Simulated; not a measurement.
# Nudged elastic band run: CH₅AlBBrO

The input (input.yaml):

```yaml
crystal:
  periodic: [false, false, false]
  atoms:
    - { symbol: B, position_ang: [-0.052524, -0.508551, 1.035354] }
    - { symbol: C, position_ang: [-1.113156, -0.523721, -0.140363] }
    - { symbol: Br, position_ang: [0.767257, -2.355472, 0.876385] }
    - { symbol: O, position_ang: [-0.906702, 0.160785, -1.17676] }
    - { symbol: Al, position_ang: [0.713329, 1.106619, -0.915707] }
    - { symbol: H, position_ang: [-0.445659, -0.229395, 2.142705] }
    - { symbol: H, position_ang: [0.84978, 0.356012, 0.722039] }
    - { symbol: H, position_ang: [-2.018039, -1.16242, -0.153069] }
    - { symbol: H, position_ang: [0.413059, 2.62354, -0.620747] }
    - { symbol: H, position_ang: [1.875754, 0.481502, -1.766939] }
basis:
  gaussian: { orbitals: def2-SVP }
hamiltonian:
  xc: b3lyp
  dispersion: d4
neb:
  order_check: false
  images: 5
  f_tol: 0.05
  max_iterations: 23
  final_atoms:
    - { symbol: B, position_ang: [0.29560825, -1.01131356, 2.16858935] }
    - { symbol: C, position_ang: [0.11864306, -0.26841873, 0.82616935] }
    - { symbol: Br, position_ang: [0.1961108, -2.93438766, 1.50732921] }
    - { symbol: O, position_ang: [-0.01375148, 0.24536439, -0.17859916] }
    - { symbol: Al, position_ang: [-0.31072133, 1.30338937, -2.415829] }
    - { symbol: H, position_ang: [-0.63912571, -0.67473357, 2.86688677] }
    - { symbol: H, position_ang: [1.38510753, -0.68581442, 2.59414075] }
    - { symbol: H, position_ang: [-1.55099391, 0.37360697, -2.74929475] }
    - { symbol: H, position_ang: [-0.54667715, 2.72479778, -1.75168194] }
    - { symbol: H, position_ang: [1.14889894, 0.87640843, -2.86481256] }
  initial_path:
    images:
      - { positions_ang: [[-0.052524, -0.508551, 1.035354], [-1.113156, -0.523721, -0.140363], [0.767257, -2.355472, 0.876385], [-0.906702, 0.160785, -1.17676], [0.713329, 1.106619, -0.915707], [-0.445659, -0.229395, 2.142705], [0.84978, 0.356012, 0.722039], [-2.018039, -1.16242, -0.153069], [0.413059, 2.62354, -0.620747], [1.875754, 0.481502, -1.766939]] }
      - { positions_ang: [[-0.11520669, -0.54011528, 1.36423104], [-0.80484214, -0.52228148, 0.05066446], [0.67522036, -2.31083393, 0.52829011], [-0.35286941, 0.28546598, -0.76705107], [0.60428341, 1.09875941, -1.17700592], [-0.74092413, -0.28785831, 2.2771439], [0.8044677, 0.00198589, 1.37124207], [-1.68581355, -0.73163683, -0.45184203], [0.05410063, 2.50244259, -1.06136108], [1.64468283, 0.45297096, -2.13141349]] }
      - { positions_ang: [[-0.17788938, -0.57167957, 1.69310807], [-0.49652829, -0.52084196, 0.24169192], [0.58318371, -2.26619587, 0.18019523], [0.20096318, 0.41014697, -0.35734213], [0.49523782, 1.09089982, -1.43830483], [-1.03618926, -0.34632162, 2.4115828], [0.75915541, -0.35204022, 2.02044514], [-1.35358811, -0.30085365, -0.75061506], [-0.30485775, 2.38134518, -1.50197516], [1.41361166, 0.42443992, -2.49588799]] }
      - { positions_ang: [[-0.24057206, -0.60324385, 2.02198511], [-0.18821443, -0.51940244, 0.43271938], [0.49114707, -2.2215578, -0.16789966], [0.75479577, 0.53482795, 0.0523668], [0.38619224, 1.08304024, -1.69960375], [-1.3314544, -0.40478493, 2.5460217], [0.71384311, -0.70606633, 2.66964821], [-1.02136266, 0.12992952, -1.04938809], [-0.66381612, 2.26024778, -1.94258924], [1.18254049, 0.39590888, -2.86036248]] }
      - { positions_ang: [[-0.06184529, -0.73926709, 2.07085319], [-0.0859286, -0.43574121, 0.56386937], [0.39280164, -2.45916775, 0.39050996], [0.49861336, 0.4383401, -0.02462185], [0.15388772, 1.15648995, -1.9383455], [-1.10067817, -0.49476781, 2.65297672], [0.93759792, -0.69931569, 2.64447906], [-1.19790641, 0.21115534, -1.61602364], [-0.6247698, 2.41509778, -1.87895347], [1.17132664, 0.55607539, -2.86184584]] }
      - { positions_ang: [[0.11688148, -0.87529033, 2.11972127], [0.01635723, -0.35207997, 0.69501936], [0.29445622, -2.69677771, 0.94891958], [0.24243094, 0.34185224, -0.10161051], [-0.07841681, 1.22993966, -2.17708725], [-0.86990194, -0.58475069, 2.75993174], [1.16135273, -0.69256506, 2.6193099], [-1.37445016, 0.29238116, -2.18265919], [-0.58572348, 2.56994778, -1.81531771], [1.16011279, 0.71624191, -2.8633292]] }
      - { positions_ang: [[0.29560825, -1.01131356, 2.16858935], [0.11864306, -0.26841873, 0.82616935], [0.1961108, -2.93438766, 1.50732921], [-0.01375148, 0.24536439, -0.17859916], [-0.31072133, 1.30338937, -2.415829], [-0.63912571, -0.67473357, 2.86688677], [1.38510753, -0.68581442, 2.59414075], [-1.55099391, 0.37360697, -2.74929475], [-0.54667715, 2.72479778, -1.75168194], [1.14889894, 0.87640843, -2.86481256]] }
```

Launched with:

```bash
$ dft run input.yaml --threads 2 --pin off --max-ram 3072MiB --backend cpu --events-out ev --progress --plain --runs-dir out
```

Output, in part (warnings, iteration lines):

```
NEB end point (image 0): max|allowed force component| = 1.717e-2 eV/Å (the criterion of neb.relax_end_points is 1.000e-2)
NEB end point (image 6): max|allowed force component| = 1.566e-2 eV/Å (the criterion of neb.relax_end_points is 1.000e-2)
NEB iter   1: max|band force component| = 2.473e1 eV/Å  barrier→ = 8.9571 eV  barrier← = 7.2184 eV  Δτ_max = 0.2000 Å  (197 SCF iters)
NEB iter   2: max|band force component| = 1.145e1 eV/Å  barrier→ = 4.0171 eV  barrier← = 2.2783 eV  Δτ_max = 0.2000 Å  (158 SCF iters)
NEB iter   3: max|band force component| = 5.321e0 eV/Å  barrier→ = 2.5987 eV  barrier← = 0.8600 eV  Δτ_max = 0.2000 Å  (158 SCF iters)
NEB iter   4: max|band force component| = 2.464e0 eV/Å  barrier→ = 2.5317 eV  barrier← = 0.7929 eV  Δτ_max = 0.2000 Å  (161 SCF iters)
NEB iter   5: max|band force component| = 3.701e0 eV/Å  barrier→ = 2.5726 eV  barrier← = 0.8338 eV  Δτ_max = 0.1006 Å  (159 SCF iters)
NEB iter   6: max|band force component| = 9.470e-1 eV/Å  barrier→ = 2.5647 eV  barrier← = 0.8259 eV  Δτ_max = 0.1991 Å  (157 SCF iters)
NEB iter   7: max|band force component| = 6.467e-1 eV/Å  barrier→ = 2.5398 eV  barrier← = 0.8011 eV  Δτ_max = 0.1971 Å  (154 SCF iters)
NEB iter   8: max|band force component| = 7.929e-1 eV/Å  barrier→ = 2.5095 eV  barrier← = 0.7708 eV  Δτ_max = 0.1002 Å  (159 SCF iters)
NEB iter   9: max|band force component| = 4.191e-1 eV/Å  barrier→ = 2.4762 eV  barrier← = 0.7374 eV  CI = image 4  Δτ_max = 0.1022 Å  (158 SCF iters)
NEB iter  10: max|band force component| = 8.362e-1 eV/Å  barrier→ = 2.5660 eV  barrier← = 0.8272 eV  CI = image 4  Δτ_max = 0.0502 Å  (155 SCF iters)
NEB iter  11: max|band force component| = 8.815e-1 eV/Å  barrier→ = 2.5659 eV  barrier← = 0.8272 eV  CI = image 4  Δτ_max = 0.0997 Å  (160 SCF iters)
NEB iter  12: max|band force component| = 9.153e-1 eV/Å  barrier→ = 2.5674 eV  barrier← = 0.8286 eV  CI = image 4  Δτ_max = 0.2000 Å  (157 SCF iters)
NEB iter  13: max|band force component| = 8.848e-1 eV/Å  barrier→ = 2.5767 eV  barrier← = 0.8379 eV  CI = image 4  Δτ_max = 0.1200 Å  (153 SCF iters)
NEB iter  14: max|band force component| = 9.695e-1 eV/Å  barrier→ = 2.5616 eV  barrier← = 0.8228 eV  CI = image 4  Δτ_max = 0.1989 Å  (159 SCF iters)
NEB iter  15: max|band force component| = 1.296e0 eV/Å  barrier→ = 2.5842 eV  barrier← = 0.8454 eV  CI = image 4  Δτ_max = 0.2000 Å  (152 SCF iters)
NEB iter  16: max|band force component| = 1.849e0 eV/Å  barrier→ = 2.7640 eV  barrier← = 1.0252 eV  CI = image 4  Δτ_max = 0.1982 Å  (157 SCF iters)
NEB iter  17: max|band force component| = 2.236e0 eV/Å  barrier→ = 2.7680 eV  barrier← = 1.0293 eV  CI = image 4  Δτ_max = 0.2000 Å  (158 SCF iters)
NEB iter  18: max|band force component| = 2.773e0 eV/Å  barrier→ = 2.8755 eV  barrier← = 1.1368 eV  CI = image 4  Δτ_max = 0.2000 Å  (158 SCF iters)
NEB iter  19: max|band force component| = 3.366e0 eV/Å  barrier→ = 2.9993 eV  barrier← = 1.2605 eV  CI = image 4  Δτ_max = 0.2000 Å  (156 SCF iters)
NEB iter  20: max|band force component| = 3.468e0 eV/Å  barrier→ = 3.1897 eV  barrier← = 1.4510 eV  CI = image 3  Δτ_max = 0.2000 Å  (157 SCF iters)
NEB iter  21: max|band force component| = 3.719e0 eV/Å  barrier→ = 3.2331 eV  barrier← = 1.4944 eV  CI = image 3  Δτ_max = 0.2000 Å  (156 SCF iters)
NEB iter  22: max|band force component| = 2.948e0 eV/Å  barrier→ = 3.0067 eV  barrier← = 1.2679 eV  CI = image 3  Δτ_max = 0.1989 Å  (157 SCF iters)
NEB iter  23: max|band force component| = 2.283e0 eV/Å  barrier→ = 2.8105 eV  barrier← = 1.0717 eV  CI = image 3  Δτ_max = 0.1978 Å  (163 SCF iters)
Error: NEB band did not converge after 23 iterations: max|band force component| = 2.28e0 eV/Å (threshold 5.0e-2); raise `neb.max_iterations` in a new run, which can start from the last band evaluated (`neb.initial_path`, with `crystal.atoms` and `neb.final_atoms` set to its first and last images), …
```

It did not converge within its limit. The band didn't meet its force threshold, so its energies are provisional: the largest band force was still 2.28 eV/Å, and over the last iterations the top moved between 2.81 and 3.23 eV. Neighbouring images lie up to 2.0 Å apart, so the band is torn or far too coarse. The orbitals stay closed-shell, which can raise the energy where a bond breaks towards radicals; this wasn't checked here.

Final band (atoms are numbered from 1 in the order of the input):

| image | path coordinate (Å) | energy (eV) | C2–H8 (Å) | O4–Al5 (Å) | Al5–H8 (Å) |
| --- | --- | --- | --- | --- | --- |
| 0 | 0.00 | 0.00 | 1.11 | 1.89 | 3.63 |
| 1 | 2.04 | 0.58 | 1.10 | 1.75 | 3.74 |
| 2 | 4.09 | 0.89 | 1.10 | 1.73 | 3.09 |
| 3 | 6.13 | 2.81 | 1.37 | 1.78 | 1.95 |
| 4 | 7.77 | 2.60 | 2.96 | 1.98 | 1.59 |
| 5 | 9.41 | 1.89 | 3.23 | 2.17 | 1.59 |
| 6 | 11.08 | 1.74 | 4.00 | 2.49 | 1.59 |

The run took 9.1 min on 2 threads of Intel(R) Xeon(R) Platinum 8259CL CPU @ 2.50GHz (Skylake/Cascade Lake) (shared host), peak memory 0.34 GiB.
